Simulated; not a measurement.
Frontier orbitals of `N[SiH2]C(O)=[Se]`.

```xyz
10

N    -1.194    1.294   -0.420
Si    0.396    0.731   -0.197
C     0.278   -1.106    0.280
O     1.391   -1.794    0.079
Se   -1.174   -1.809    1.023
H    -1.926    0.967    0.191
H    -1.388    2.197   -0.817
H     1.168    0.889   -1.455
H     1.192    1.334    0.911
H     1.256   -2.702    0.405
```

Charge 0, multiplicity 1. Correlated methods include outer-core shells of Se, which these sets cover unevenly. Scalar relativity is left out up to krypton. The structure was optimised at the PBE0-D4/def2-TZVP level. It is one conformer, not always the lowest. Basis def2-TZVPP, the Gaussian-basis code of the program.

Orbital energies of one run (eV). Highest occupied ones, from the top: -8.68, -9.44, -9.99, -11.42, -12.46, -13.73, -14.69, -15.06, -16.21, -16.58, -18.06, -20.82, -23.53, -26.67. Empty: -0.02, 1.90, 2.40, 2.74, 3.53, 3.79.

Q: Which functional gave them?
A. CAM-B3LYP
B. BLYP
C. revPBE
D. ωB97M-V

A: D. HOMO energies: ωB97M-V -8.68, BLYP -5.31, CAM-B3LYP -7.81, revPBE -5.41 eV.

Wall times of runs on this molecule (10 atoms): PBE0-D4/def2-TZVPP single point, 3.9 s; B97M-V/def2-TZVPP single point, 11 s; wB97M-V/def2-TZVPP single point, 15 s; PBE0-D4/def2-TZVP relaxation, 81 s; PBE0-D4/def2-TZVP vibrational analysis, 3 min. They ran on 4 threads of Arm Neoverse V1. The hosts were shared, and the program was a development build.
